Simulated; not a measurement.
Compare A (`Cc1cccc(N)c1`) with its isomer B (`NCc1ccccc1`).

Program: an electronic-structure code. Geometries: PBE0-D4/def2-TZVP. ΔE: electronic, gas phase. CBS: MP2 limit from def2 TZ/QZ plus the TZ coupled-cluster correction, frozen cores. DFT in def2-TZVPP. B3LYP here is the variant with VWN-RPA as its local correlation; programs differ in this. Each species was taken in one conformer, which may not be the lowest.

A:

```xyz
17

C    -1.827    0.317   -1.697
C    -0.720    0.344   -0.686
C    -0.020    1.519   -0.430
C     1.023    1.516    0.483
C     1.380    0.359    1.151
C     0.686   -0.827    0.910
N     0.989   -1.981    1.616
C    -0.362   -0.814   -0.011
H    -2.343    1.278   -1.744
H    -2.564   -0.454   -1.464
H    -1.436    0.107   -2.697
H    -0.292    2.433   -0.946
H     1.567    2.433    0.682
H     2.193    0.370    1.871
H     0.715   -2.842    1.172
H     1.924   -2.025    1.988
H    -0.912   -1.733   -0.197
```

B:

```xyz
17

N    -1.819    2.041    0.067
C    -0.571    1.737   -0.624
C     0.044    0.409   -0.270
C    -0.292   -0.742   -0.978
C     0.219   -1.977   -0.613
C     1.081   -2.080    0.469
C     1.431   -0.940    1.178
C     0.916    0.293    0.808
H    -1.669    2.024    1.069
H    -2.502    1.317   -0.128
H    -0.764    1.778   -1.700
H     0.138    2.541   -0.403
H    -0.960   -0.666   -1.831
H    -0.050   -2.863   -1.178
H     1.485   -3.045    0.755
H     2.113   -1.011    2.018
H     1.200    1.183    1.361
```

Question: Which is lower in electronic energy at CCSD(T)/CBS, and by how much? (Estimate.)

Answer: The calculation gave: A, by 28.1 kJ/mol.

Question: Give E(B) − E(A) in kJ/mol with r2SCAN-D4, ωB97M-V, BLYP-D4, B2PLYP, PBE0-D4, HF/def2-TZVPP, B3LYP. (Estimate.)

Answer: Computed: r2SCAN-D4 40.6, ωB97M-V 32.6, BLYP-D4 35.4, B2PLYP 32.7, PBE0-D4 37.9, HF/def2-TZVPP 27.3, B3LYP 34.9. None reverses the order clearly.

Largest T1 diagnostic: 0.011.

At CCSD(T), def2-SVP lies +3.4 kJ/mol from the extrapolated value and def2-TZVPP −0.5 kJ/mol. Leaving LDA and LC-ωPBE aside and taking each functional with its dispersion term where it has one, the values, not all of them listed here, spread over 8.1 kJ/mol, from ωB97X-V to r2SCAN-D4. LDA lies +8.8 kJ/mol from PBE without D4.

Wall-clock times of runs on species here (17 atoms): PBE0-D4/def2-TZVPP single point (2 runs), 4.2 to 8 s each; LC-wPBE/def2-TZVPP single point (2 runs), 6 to 6.5 s each; r2SCAN-D4/def2-TZVPP single point (2 runs), 5.5 to 9.5 s each; wB97X-V/def2-TZVPP single point (2 runs), 7 to 9 s each; wB97M-V/def2-TZVPP single point (2 runs), 9 to 15 s each; PBE0-D4/def2-TZVP relaxation (2 runs), 32 to 33 s each. They ran on one NVIDIA H100 GPU, with 2 threads of AMD EPYC 7R13. The hosts and some GPUs were shared with other jobs. The program was a development build.
